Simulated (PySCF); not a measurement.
## Identify the compound

The spectra below were simulated for a compound C6H10O.

1H NMR (300 MHz, computed): δ 6.37 (m, 1H), 5.95 (m, 1H), 5.82 (m, 1H), 5.38 (d of sext, J = 11.4, 1.7 Hz, 1H), 5.34 (d of quint of d, J = 18.0, 1.6, 1.0 Hz, 1H), 4.06 (m, 2H), 3.28 (s, 3H).

13C{1H} NMR (computed): δ 141.7 (CH), 140.2 (CH), 133.2 (CH), 125.1 (CH2), 72.8 (CH2), 59.0 (CH3).

[PySCF 2.14: B3LYP/pcJ-1 coupling constants (without the spin–dipole term); shieldings: GIAO PBE0/pcSseg-1; geometry: PBE0-D3(BJ)/def2-SVP; non-relativistic; in vacuum; one computed conformer; equivalent nuclei averaged]

References, each an isolated molecule treated in the same way: 1H (σ = 31.27 ppm), 13C (σ = 184.41 ppm) against TMS.

Problem. Choose the structure that fits.
A. C=CC(=O)C(C)C
B. C=C/C=C\COC
C. C1C[C@H]2CC[C@@H]1O2

Solution. B. 

1. The formula gives 2 degrees of unsaturation (no ring in the answer).
2. 6 carbon signals for 6 carbons: no two carbons are equivalent.
3. Carbon types of the structure: 3 × CH, 2 × CH2, 1 × CH3, which accounts for all hydrogens.
4. δC 141.7, 140.2, 133.2: alkene CH; as expected for a trigonal carbon in a double bond.
5. δC 125.1: terminal =CH2 carbon; the olefinic region.
6. δC 72.8: allylic sp3 CH2 bonded to O; deshielded by the electronegative neighbour.
7. δC 59.0: methyl carbon bonded to O; the inductive effect lowers its shielding.
8. δH 5.38, 5.34: hydrogen on a terminal =CH2 carbon; a vinylic proton, deshielded by the sp2 carbon and the C=C anisotropy.

The others: C=CC(=O)C(C)C would give 5 carbon signals, not 6; C1C[C@H]2CC[C@@H]1O2 would give 2 carbon signals, not 6.

Splittings below 1 Hz are ignored in the labels, and close J values are merged. Unscaled 3J(H,H) at this level run about 10 % above measured values. Shifts are as computed. Against solution values, carbons near 30 ppm lie about +2 ppm off and those near 130 ppm about +5 ppm. Of 1211 compounds with measured shifts, 218 miss one by over three times the rms of a fit or turn the order of signals round; such compounds aren't used in these exercises. Couplings across =CH–CH2 type bonds come from one rotamer and its mirror image, and can be 1–2 Hz further off.

Wall-clock times with 17 atoms in the input: PBE0/pcSseg-1 NMR shielding (3 runs), 16 to 18 s each; B3LYP/pcJ-1 indirect spin-spin coupling, 65 s. They ran on one thread (processor not recorded). This isn't a like-for-like benchmark.
